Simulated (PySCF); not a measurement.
## UHF on Po³⁺ (polonium, charge +3)

Configuration: [Xe] 4f14 5d10 6s2 6p1, 2P determinant. All numbers are calculated (PySCF 2.14, scalar relativity through the core potential, in aug-cc-pVTZ-PP with ECP60MDF (6s5p4d2f, 55 functions)).

| Property | Result |
| --- | --- |
| Total energy | -234.876166 hartree |
| One-electron energy | -387.6580 hartree |
| Hartree (Coulomb) energy | 169.2133 hartree |
| Exchange energy | -16.4314 hartree |
| ⟨S²⟩ | 0.7551 |
| ⟨L²⟩ | 2.015 |
| Sum of ⟨r⟩ | 25.42 bohr |
| Sum of ⟨r²⟩ | 37.86 bohr² |
| Traceless quadrupole moment −½Σ⟨3z² − r²⟩ along its main axis | -2.63 e·bohr² |

| shell | electrons | mean orbital energy (eV) | spread (eV) | rms radius, mean of both spins (bohr) |
| --- | --- | --- | --- | --- |
| 5s α | 1 | -226.21 | 0 | 0.875 |
| 5s β | 1 | -225.98 | 0 | 0.875 |
| 5p α | 3 | -156.42 | 0.259 | 0.989 |
| 5p β | 3 | -156.23 | 0.810 | 0.989 |
| 5d α | 5 | -71.572 | 0.546 | 1.24 |
| 5d β | 5 | -71.350 | 0.932 | 1.24 |
| 6s α | 1 | -48.536 | 0 | 2.08 |
| 6s β | 1 | -46.131 | 0 | 2.08 |
| 6p α | 1 | -34.513 | 0 | 2.53 |

Energies and moments cover only the electrons outside the core potential. Spin-orbit coupling, absent here, splits the open shell strongly.
